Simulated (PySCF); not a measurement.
Atoms are numbered as in `[BH3-:1][PH+:2]([CH3:3])[CH3:4]`. Hydrogens are named by the atom that carries them.

Geometry: PBE0-D3(BJ)/def2-TZVP; GIAO absolute shieldings from PySCF 2.14, gas phase, non-relativistic, averaged over equivalent atoms.

At wB97X-D/pcSseg-2 (291 basis functions, 39 s wall time on 1 thread of an Arm Neoverse V1, shared host):
| atoms | σ (ppm) |
| --- | --- |
| B1 | 148.0 |
| P2 | 335.8 |
| C3/C4 | 176.3 |
| H(P2) | 26.70 |
| H(C3)/H(C4) | 30.45 |
| H(B1) | 30.81 |

Question: Predict the values at PBE0/pcSseg-2 on the same geometry.

Answer: 
```
      atoms  σ at PBE0/pcSseg-2  change
         B1               147.6    -0.4
         P2               339.6    +3.8
      C3/C4               175.8    -0.5
      H(P2)               26.48   -0.22
H(C3)/H(C4)               30.32   -0.13
      H(B1)               30.69   -0.12
```

The largest change is at P2 (phosphorus bonded to 2 C, B, H). Cost: 291 basis functions, 32 s wall time on 1 thread of an Arm Neoverse V1, shared host.
